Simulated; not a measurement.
All-electron atom: neutral tellurium in [Kr] 4d10 5s2 5p2 6p2 (not the ground configuration).

Calculated with a radial shooting solver on a logarithmic mesh with Libxc functionals: scalar-relativistic Kohn-Sham, LDA (Slater exchange, Perdew-Wang correlation), spin-unpolarised, spherical densities, point nucleus.

Energy parts (eV):
part                       energy
total                 -184715.913
kinetic                193491.706
electron-nucleus      -446481.730
Hartree                 72885.127
exchange-correlation    -4611.016

Orbitals (lengths in bohr, moments of r in powers of bohr):
orbital,occ.,eigenvalue (eV),<r>
1s,2,-31604.08,0.02784
2s,2,-4856.336,0.1200
2p,6,-4363.085,0.1048
3s,2,-974.2977,0.3226
3p,6,-813.9446,0.3206
3d,10,-570.7754,0.2970
4s,2,-174.3839,0.7645
4p,6,-124.5708,0.8209
4d,10,-51.9979,0.9696
5s,2,-24.1604,1.980
5p,2,-13.8154,2.374
5d,0,-2.6931,4.299
6s,0,-3.7542,5.314
6p,2,-1.9812,6.803

The highest occupied level is 6p at -1.981 eV. The configuration is held as typed, so some empty levels lie below it. The density falls to 0.001 e/bohr^3 at r = 5.58 bohr. Summed over all electrons, <r^2> = 144.6 bohr^2, which gives a Langevin (diamagnetic) susceptibility term of -115 x 10^-6 cm^3/mol.

Time and hardware: the run behind this took 0.17 s of wall time on one thread (processor not recorded).
